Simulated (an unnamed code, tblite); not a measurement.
Removing an electron: TiF4(dme) (C4H10F4O2Ti). Charge 0, multiplicity 1. Geometry: PBE0-D4/def2-SVP. The unnamed code, gas phase; energy differences of separate SCF runs; the oxidised species was run as a doublet alone.

```tsv
atom	x (Å)	y (Å)	z (Å)
Ti1	-1.5698	0.6197	-0.6847
F2	-0.2967	1.6889	-1.3383
F3	-2.0040	-0.7804	0.3358
O4	-0.1216	0.8433	1.1037
C5	-0.6465	0.5546	2.3852
C6	1.1331	0.2583	0.8040
C7	0.9248	-1.0638	0.0931
O8	0.1628	-0.8598	-1.0833
C9	0.9037	-0.6615	-2.2718
H10	0.0305	0.9488	3.1607
H11	-0.8068	-0.5254	2.5287
H12	-1.6145	1.0660	2.4503
H13	1.6610	0.9715	0.1540
H14	1.7216	0.1229	1.7270
H15	1.8905	-1.5361	-0.1543
H16	0.3474	-1.7580	0.7213
H17	1.5041	-1.5601	-2.4891
H18	1.5517	0.2266	-2.2076
H19	0.1728	-0.5069	-3.0748
F20	-2.3102	0.1546	-2.1887
F21	-2.6338	1.7967	0.0287
```

The xTB rows come from tblite. Correlated methods freeze 15 core orbitals; core or outer-core shells of Ti are correlated, in sets that lack core-valence functions.

| level | −HOMO (eV) | vertical IE (eV) | −LUMO (eV) | HOMO–LUMO gap (eV) |
| --- | --- | --- | --- | --- |
| GFN1-xTB | 12.75 | 15.39 | 9.16 | 3.59 |
| GFN2-xTB | 11.74 | 14.30 | 7.28 | 4.46 |
| PBE-D4/def2-TZVP | 6.85 | 9.64 | 2.81 | 4.04 |
| PBE0-D4/def2-TZVP | 8.46 | 10.31 | 1.88 | 6.58 |
| PBE-QIDH/def2-TZVP | – | 11.06 | – | – |

Relaxing the oxidised species (PBE0-D4/def2-SVP) changes its energy by -0.94 eV at PBE0-D4/def2-TZVP, so the adiabatic ionisation energy to this nearest minimum is 9.36 eV. On the way the bond Ti1–O8 breaks. At PBE-D4/def2-TZVP it is 8.89 eV.   Raw xTB energy differences between charge states are shifted by several eV; the methods need an empirical correction for them.

Timing (inputs of 21 atoms), wall time on Intel Xeon at 2.7 GHz: PBE-D4/def2-TZVP single point in the unnamed code (2 runs), 7.5 to 12 s each on 6 threads; PBE0-D4/def2-TZVP single point in the unnamed code (3 runs), 16 to 38 s each on 6 threads. The hosts were shared, and the unnamed code was a development build.
